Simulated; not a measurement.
Lr34+, 69 electrons, occupied as [Xe] 4f14 5d1.

Method: non-relativistic Kohn-Sham, PBE, spin-polarised, spherical densities, point nucleus; open shells are filled with parallel spins first (spin-orbit coupling, left out, can overturn this in heavy ions); relativity is left out, which matters for an element this heavy; computed with a radial shooting solver on a logarithmic mesh with Libxc functionals.

Energy parts (hartree):
total: -33039.5965
kinetic: 33035.2401
electron-nucleus: -75598.2284
Hartree: 10002.9867
exchange-correlation: -479.5949

Orbitals (lengths in bohr, moments of r in powers of bohr; <r^-3> diverges for s and p1/2; r(max) is where P^2 peaks):
[
 {"orbital": "1s up", "occ.": "1", "eigenvalue (hartree)": "-4706.996", "r(max)": "0.009745", "<r^2>": "0.0002874", "<r^-3>": "-"},
 {"orbital": "1s down", "occ.": "1", "eigenvalue (hartree)": "-4706.996", "r(max)": "0.009745", "<r^2>": "0.0002874", "<r^-3>": "-"},
 {"orbital": "2s up", "occ.": "1", "eigenvalue (hartree)": "-867.5368", "r(max)": "0.05255", "<r^2>": "0.004374", "<r^-3>": "-"},
 {"orbital": "2s down", "occ.": "1", "eigenvalue (hartree)": "-867.5191", "r(max)": "0.05255", "<r^2>": "0.004374", "<r^-3>": "-"},
 {"orbital": "2p up", "occ.": "3", "eigenvalue (hartree)": "-843.7436", "r(max)": "0.04062", "<r^2>": "0.003202", "<r^-3>": "40050"},
 {"orbital": "2p down", "occ.": "3", "eigenvalue (hartree)": "-843.7298", "r(max)": "0.04062", "<r^2>": "0.003202", "<r^-3>": "40050"},
 {"orbital": "3s up", "occ.": "1", "eigenvalue (hartree)": "-255.0683", "r(max)": "0.1409", "<r^2>": "0.02583", "<r^-3>": "-"},
 {"orbital": "3s down", "occ.": "1", "eigenvalue (hartree)": "-255.0601", "r(max)": "0.1409", "<r^2>": "0.02582", "<r^-3>": "-"},
 {"orbital": "3p up", "occ.": "3", "eigenvalue (hartree)": "-243.1772", "r(max)": "0.1317", "<r^2>": "0.02342", "<r^-3>": "9324"},
 {"orbital": "3p down", "occ.": "3", "eigenvalue (hartree)": "-243.1696", "r(max)": "0.1317", "<r^2>": "0.02342", "<r^-3>": "9324"},
 {"orbital": "3d up", "occ.": "5", "eigenvalue (hartree)": "-221.0124", "r(max)": "0.1021", "<r^2>": "0.01751", "<r^-3>": "1719"},
 {"orbital": "3d down", "occ.": "5", "eigenvalue (hartree)": "-221.0008", "r(max)": "0.1021", "<r^2>": "0.01751", "<r^-3>": "1719"},
 {"orbital": "4s up", "occ.": "1", "eigenvalue (hartree)": "-94.92604", "r(max)": "0.3014", "<r^2>": "0.1096", "<r^-3>": "-"},
 {"orbital": "4s down", "occ.": "1", "eigenvalue (hartree)": "-94.91405", "r(max)": "0.3014", "<r^2>": "0.1096", "<r^-3>": "-"},
 {"orbital": "4p up", "occ.": "3", "eigenvalue (hartree)": "-89.19948", "r(max)": "0.2970", "<r^2>": "0.1084", "<r^-3>": "2604"},
 {"orbital": "4p down", "occ.": "3", "eigenvalue (hartree)": "-89.18635", "r(max)": "0.2970", "<r^2>": "0.1084", "<r^-3>": "2604"},
 {"orbital": "4d up", "occ.": "5", "eigenvalue (hartree)": "-78.49591", "r(max)": "0.2826", "<r^2>": "0.1037", "<r^-3>": "450.4"},
 {"orbital": "4d down", "occ.": "5", "eigenvalue (hartree)": "-78.47986", "r(max)": "0.2826", "<r^2>": "0.1037", "<r^-3>": "450.4"},
 {"orbital": "4f up", "occ.": "7", "eigenvalue (hartree)": "-63.57996", "r(max)": "0.2332", "<r^2>": "0.08950", "<r^-3>": "125.0"},
 {"orbital": "4f down", "occ.": "7", "eigenvalue (hartree)": "-63.56415", "r(max)": "0.2332", "<r^2>": "0.08944", "<r^-3>": "125.0"},
 {"orbital": "5s up", "occ.": "1", "eigenvalue (hartree)": "-46.55900", "r(max)": "0.5773", "<r^2>": "0.3726", "<r^-3>": "-"},
 {"orbital": "5s down", "occ.": "1", "eigenvalue (hartree)": "-46.47691", "r(max)": "0.5770", "<r^2>": "0.3725", "<r^-3>": "-"},
 {"orbital": "5p up", "occ.": "3", "eigenvalue (hartree)": "-43.96490", "r(max)": "0.5842", "<r^2>": "0.3845", "<r^-3>": "867.7"},
 {"orbital": "5p down", "occ.": "3", "eigenvalue (hartree)": "-43.88286", "r(max)": "0.5839", "<r^2>": "0.3845", "<r^-3>": "868.3"},
 {"orbital": "5d up", "occ.": "1", "eigenvalue (hartree)": "-39.23613", "r(max)": "0.5962", "<r^2>": "0.4078", "<r^-3>": "144.1"},
 {"orbital": "5d down", "occ.": "0", "eigenvalue (hartree)": "-39.15486", "r(max)": "0.5960", "<r^2>": "0.4079", "<r^-3>": "144.1"},
 {"orbital": "6s up", "occ.": "0", "eigenvalue (hartree)": "-27.81754", "r(max)": "0.9782", "<r^2>": "0.9822", "<r^-3>": "-"},
 {"orbital": "6s down", "occ.": "0", "eigenvalue (hartree)": "-27.77824", "r(max)": "0.9785", "<r^2>": "0.9831", "<r^-3>": "-"},
 {"orbital": "6p up", "occ.": "0", "eigenvalue (hartree)": "-26.51582", "r(max)": "0.9996", "<r^2>": "1.026", "<r^-3>": "394.1"},
 {"orbital": "6p down", "occ.": "0", "eigenvalue (hartree)": "-26.47747", "r(max)": "0.9999", "<r^2>": "1.027", "<r^-3>": "393.8"}
]

The highest occupied level is 5d up at -1067.7 eV. For comparison, the ionisation energy in NIST's Atomic Spectra Database is 1098 eV (theoretical). In exact Kohn-Sham theory the highest level is minus the ionisation energy, but local and semilocal functionals leave it too shallow, through self-interaction and a potential that decays too fast; potentials with the right tail come closer.

The calculation behind this needed 0.2 s of wall time on one thread (processor not recorded).
